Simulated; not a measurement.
Results at the PBE0-D4/def2-TZVP geometry: size of the dipole moment (B3LYP/def2-TZVPP) 2.10 D; HOMO–LUMO gap (PBE0/def2-TZVPP) 7.54 eV; HOMO energy (ωB97M-V/def2-TZVPP) -9.57 eV.

Each molecule was computed in one conformer, which needn't be the lowest.

(1) Which molecule gave them?
A. `OC([SiH3])N[SiH3]`
B. `CN([SiH3])[SiH2]O`
C. `O[SiH](O)S[SiH](O)O`
D. `[OH][GeH2][CH2][SiH](O)F`

## Answers

(1) B. The others give `OC([SiH3])N[SiH3]`: 1.08, 7.17, -9.34; `[OH][GeH2][CH2][SiH](O)F`: 3.40, 8.38, -10.74; `O[SiH](O)S[SiH](O)O`: 2.17, 8.01, -9.99.

B3LYP here is the variant with VWN-RPA as its local correlation; programs differ in this.

Wall times of runs on species here: PBE0-D4/def2-TZVP relaxation (4 runs), 36 s to 2.4 min each. They ran on 2 to 4 threads of AMD EPYC 7R13 or Arm Neoverse V1, plus one NVIDIA H100 GPU for 3 of the runs. Shared hosts and GPUs; development build.
